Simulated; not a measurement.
A set of 12 reactions (ligand exchange), with CCSD(T)/CBS values in kJ/mol:

```tsv
reaction	ΔE
`CCSB(O)O` + `CSS` → `CSSB(O)O` + `CCS`	-5.5
`O[SiH]` + H–F → `F[SiH]` + H₂O	-24.2
`N=CS[CH2][AlH2]` + `CCCS` → `CCC[S][AlH2]` + `CSC=N`	-113.9
`[SiH3][O][AlH][SiH3]` + `[SiH3]C[AsH2]` → `[SiH3]C[AsH][SiH3]` + `[AlH2][O][SiH3]`	-20.9
`C[SiH2][SiH2][SiH2]F` + `SS` → `C[SiH2]SS` + `F[SiH2][SiH3]`	-56.3
`B[BH][GeH3]` + `O[SiH](F)S` → `O[SiH](F)[S][GeH3]` + `BB`	-41.3
`O[SiH](O)C[SiH](Cl)Cl` + NH₃ → `N[SiH](Cl)Cl` + `C[SiH](O)O`	-38.2
`BBCC` + H₂S → `CCBS` + BH₃	-100.1
`C[SiH2]C[SiH2]F` + `N[SiH3]` → `F[SiH2]N[SiH3]` + `C[SiH2]C`	-68.8
`CC(C)(C)[CH2][Ga]([F])[F]` + HBr → `[F][Ga]([F])[Br]` + `CC(C)(C)C`	-99.9
`CC([SiH3])BF` + `CC(=O)O` → `CC(=O)OBF` + `CC[SiH3]`	-95.2
`[SiH3][O][AlH][SiH3]` + `N=C(N)O` → `N/C(O)=N\[SiH3]` + `[AlH2][O][SiH3]`	-59.0
```

Computed with an electronic-structure code on PBE0-D4/def2-TZVP structures; ΔE is electronic, products minus reactants. CCSD(T)/CBS is the MP2 limit (def2-TZVPP, def2-QZVPP) plus CCSD(T) − MP2 in def2-TZVPP, frozen cores. Small cases extrapolate CCSD(T) itself. DFT in def2-TZVPP. B3LYP here is the variant with VWN-RPA as its local correlation; programs differ in this. For As, Br, Ga, Ge outer-core shells are correlated without core-valence functions, which leaves a few kJ/mol of doubt a bond. Scalar relativity is left out up to krypton. One conformer a species, not always the lowest. Close contacts that the SMILES don't draw, and that count in the energies: Al···S 2.51 Å in `N=CS[CH2][AlH2]`.

**Question.** Give the mean, mean absolute and largest difference (level minus CCSD(T)/CBS, kJ/mol) for: r2SCAN-D4, PBE0-D4, B3LYP-D4, ωB97M-V, B2PLYP, PBE, PBE0, HF/def2-TZVPP, SCS-MP2/def2-TZVPP, CCSD/def2-TZVPP, HF/def2-QZVPP, SCS-MP2/def2-QZVPP, HF/CBS(def2), MP2/CBS(def2). (Estimate.)

**Answer.** The program gave:
```
             level   mean  mean absolute  largest
         r2SCAN-D4    1.5            3.3     -8.7
           PBE0-D4    3.9            5.2      9.9
          B3LYP-D4   -0.7            2.3      5.5
           ωB97M-V   -1.1            2.5     -7.3
            B2PLYP   -3.5            3.6    -13.0
               PBE    6.2            8.2     18.0
              PBE0    2.9            6.0    -12.3
     HF/def2-TZVPP  -13.0           14.1    -43.9
SCS-MP2/def2-TZVPP   -5.1            5.3    -10.7
   CCSD/def2-TZVPP   -1.0            2.3     -9.4
     HF/def2-QZVPP  -13.5           14.8    -45.0
SCS-MP2/def2-QZVPP   -5.4            5.4    -11.8
      HF/CBS(def2)  -13.6           14.9    -45.1
     MP2/CBS(def2)   -4.2            5.0    -12.7
```

The largest T1 diagnostic in the set is 0.016, for `O[SiH]` (customary mark 0.02).

CCSD(T)/CBS is a level of theory with its own doubt, and the functionals carry their triple-zeta basis error, so these figures describe this set and don't rank the functionals.

Wall-clock times of runs on species here (2 to 19 atoms): PBE0-D4/def2-TZVPP single point (46 runs), 0.15 to 15 s each on 2 to 4 threads, plus one NVIDIA H100 GPU for 5 of the runs; B97M-V/def2-TZVPP single point (36 runs), 0.45 to 17 s each on 2 to 4 threads, plus one NVIDIA H100 GPU for 2 of the runs; MP2/def2-QZVPP single point (34 runs), 3.2 to 45 s each on 2 to 4 threads, plus one NVIDIA H100 GPU for 5 of the runs; PBE0-D4/def2-TZVP vibrational analysis (34 runs), 0.8 s to 4.3 min each on 2 to 4 threads, plus one NVIDIA H100 GPU for one of the runs. They ran on various AMD EPYC, Arm Neoverse and Intel Xeon processors (where recorded). Some hosts and some GPUs were shared, and the program was a development build.
